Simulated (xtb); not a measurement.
xtb input:

```bash
xtb mol.xyz --gfn 1 --sp --chrg -1 --uhf 0
```
mol.xyz:
```
4

Si    -0.57094198     0.00991701     0.60583621
F     -1.12171734    -1.20912240    -0.38883768
F     -1.04384326     1.28641517    -0.35629868
Cl     1.61666077    -0.04908666    -0.10443998
```

**Question.** Predict the final energy.

**Answer.** -16.78569 Eh (GFN1-xTB).

It need not be the lowest isomer of its formula. Whether it binds its extra electron was not tested at this geometry.
